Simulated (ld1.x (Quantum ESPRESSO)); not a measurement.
Values are calculated unless marked as measured or tabulated.
# Pseudopotentials across the periodic table

Generated with ld1.x 7.5 (TM, RRKJ, ultrasoft, PAW), atompaw 4.2 or ONCVPSP 4.0.1. The cutoff is in Ry: for ld1.x and atompaw files where the sum of valence levels is converged to 10 mRy in a Bessel basis, for ONCV files where the hardest occupied wave has 1 mHa per electron of residual kinetic energy. The error is the largest all-electron minus pseudo excitation energy over each file’s own test configurations (ionisations up to +4, promotions, holes and added fractions of an electron), all of which were solved. The labels leave out finer settings (local radius, basis sizes, second energies), which also bear on the numbers. Spin-polarised tests are not counted. The rows are a selection from randomly drawn settings: files with unsolved tests, undetermined cutoffs or missed reference levels are left out.

A true bound ghost makes a file unfit for plane-wave use even where its test errors are small: the radial tests pick states by their node count and pass the ghost by.

```csv
element,potential,cutoff (Ry),largest error (meV),bound ghosts
B,"RRKJ, PBEsol, scalar-relativistic, rc 1.25/2.75/3.00 (spd), local p, core correction yes, reference 2s2 2p1",25,+160,none
Ge,"ultrasoft, LDA (PZ), scalar-relativistic, rc 2.10/2.05 (sp), local smoothed, core correction yes, reference 4s2 4p2",6,-224,none
As,"ultrasoft, LDA (PZ), scalar-relativistic, rc 1.60/2.20/2.35 (spd), local smoothed, core correction yes, reference 4s2 4p3",12,-361,none
In,"PAW, PBE, scalar-relativistic, rc 2.10/2.10/1.30 (spd), local smoothed, core correction yes, reference 4d10 5s2 5p1",80,-235,none
Nd,"TM, PBE, non-relativistic, rc 3.00/4.20/2.45/4.50 (spdf), local s, core correction yes, reference 5d1 6s2 6p0",12,-106,none
Po,"ultrasoft, PBE, scalar-relativistic, rc 1.80/2.15/2.30 (spd), local smoothed, core correction no, reference 6s1.75 6p4.25",12,+204,"s, p, d"
Fr,"RRKJ, PBE, fully relativistic, rc 3.50/3.10/2.65/3.05 (spdf), local s, core correction yes, reference 6p6 7s1 7p0",12,-90,none
```

(1) Fill in the row for Zn: TM, PBE, scalar-relativistic, rc 1.65/1.85 (sp), local smoothed, core correction no, reference 4s0.5 4p0.

(2) Fill in the row for Ba: TM, LDA (PZ), scalar-relativistic, rc 4.00/4.20/3.85 (spd), local d, core correction yes, reference 5d0 6s1.75 6p0.25.

## Answers

(1) cutoff 8 Ry, largest error +520 meV, bound ghosts: none.

(2) cutoff 6 Ry, largest error +336 meV, bound ghosts: s.

Timing: 9 timed runs behind this took 0.89 to 2.3 s of wall time each (median 1.9 s), on one thread (processor not recorded).
